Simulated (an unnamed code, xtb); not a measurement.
# Ranking isomers of C6H4BrN

8 gas-phase structures of C6H4BrN, from a drawn sample of its isomers (lower ones may exist). Each was relaxed with GFN2-xTB:

A. `N#C[C@@H]1C=CC=C1Br`, a singlet
B. `N#CC1=CCC(Br)=C1`, a singlet
C. `N#C/C=C1/C=C(Br)C1`, a singlet
D. `N#CC1=C(Br)C=CC1`, a singlet
E. `N#CC1=C[C@H](Br)C=C1`, a singlet
F. `C#Cc1cc(Br)c[nH]1`, a singlet
G. `N#CC1=CCC=C1Br`, a singlet
H. `C#Cc1c[nH]cc1Br`, a singlet

**Question.** Which do you expect lowest at r2SCAN-D4/def2-SVP//GFN2-xTB, and how would the others follow?

**Answer.** Calculated order at r2SCAN-D4/def2-SVP//GFN2-xTB: D (0.0), B (9.7), G (14.0), E (25.3), A (45.4), F (68.7), H (74.6), C (108.5) kJ/mol.

Energies above the lowest of each column, in kJ/mol; the last columns are at r2SCAN-D4/def2-SVP geometries and were run for some of them only (a dash: not run or not comparable):

```tsv
structure	GFN2-xTB	HF/STO-3G	r2SCAN-D4/def2-SVP//GFN2-xTB	r2SCAN-D4/def2-SVP	CCSD(T)/def2-SVP + ΔMP2/def2-TZVPP
D	0.6	0.0	0.0	0.0	0.0
B	4.8	2.3	9.7	9.8	5.2
G	11.3	5.2	14.0	13.8	8.5
E	29.8	28.3	25.3	25.3	13.3
A	26.8	34.0	45.4	43.1	26.3
F	0.0	137.8	68.7	68.3	–
H	6.1	139.1	74.6	–	–
C	109.4	126.6	108.5	–	–
```

Every level run on D puts it lowest or level with the lowest. Frequencies (GFN2-xTB) were run for A, B, D, E, G alone. ΔMP2 is the change of the MP2 energy from the smaller to the larger basis.

Over these structures GFN2-xTB departs from r2SCAN-D4/def2-SVP//GFN2-xTB by 24.5 kJ/mol on average once a common shift is removed. The r2SCAN-D4/def2-SVP//GFN2-xTB energy: about 2.3 s on a shared host (unnamed code, xtb 6.7.1).

Hardware used for the timed runs behind this: 4 threads of Arm Neoverse V1. The machines were shared with other jobs. The unnamed code was a development build.
